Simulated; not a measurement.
The dysprosium ion Dy4+, configuration [Xe] 4f6 6p2 (not the ground configuration).

Method: Dirac Kohn-Sham, B86b exchange with PBE correlation, spin-unpolarised, spherical densities, point nucleus; open shells are shared between the two j in proportion to 2j + 1; computed with a radial shooting solver on a logarithmic mesh with Libxc functionals.

Energy parts (eV):
| part | energy |
|---|---|
| total | -330976.34 |
| kinetic | 363191.12 |
| electron-nucleus | -811241.65 |
| Hartree | 124204.03 |
| exchange-correlation | -7129.84 |

Orbitals (lengths in bohr, moments of r in powers of bohr; <r^-3> diverges for s and p1/2; r(max) is where P^2 peaks):
orbital      occ.  eigenvalue (eV)      <r^2>  <r^-3>   r(max)
1s1/2           2        -53689.43  0.0006092       -  0.01337
2s1/2           2        -9006.861   0.009461       -  0.07620
2p1/2           2        -8568.631   0.006848       -  0.05741
2p3/2           4        -7768.544   0.008075   11000  0.06343
3s1/2           2        -2074.917    0.06277       -   0.2157
3p1/2           2        -1884.042    0.05829       -   0.2031
3p3/2           4        -1717.958    0.06523    2365   0.2157
3d3/2           4        -1390.213    0.05175   399.7   0.1710
3d5/2           6        -1353.994    0.05368   352.4   0.1745
4s1/2           2        -478.3496     0.3124       -   0.4930
4p1/2           2        -402.7848     0.3262       -   0.4959
4p3/2           4        -364.8076     0.3624   542.8   0.5222
4d3/2           4        -240.1048     0.4042   79.48   0.5256
4d5/2           6        -233.0813     0.4176   69.14   0.5339
5s1/2           2        -112.7298      1.596       -    1.104
5p1/2           2         -89.4021      1.879       -    1.178
5p3/2           4         -82.7340      2.085   95.29    1.241
4f5/2     2.57143         -82.5003     0.5955   11.75   0.5130
4f7/2     3.42857         -81.3532     0.6065   11.37   0.5171
5d3/2           0         -49.3436      3.248   10.06    1.477
5d5/2           0         -48.4639      3.349   8.751    1.500
6s1/2           0         -39.1384      7.455       -    2.457
6p1/2    0.666667         -32.4662      9.195       -    2.734
6p3/2     1.33333         -31.0402      9.934   20.74    2.852

The highest occupied level is 6p3/2 at -31.040 eV. The configuration is held as typed, so some empty levels lie below it. The density falls to 0.001 e/bohr^3 at r = 4.36 bohr.

Cost: the run behind this needed 0.14 s of wall time on one thread (processor not recorded).
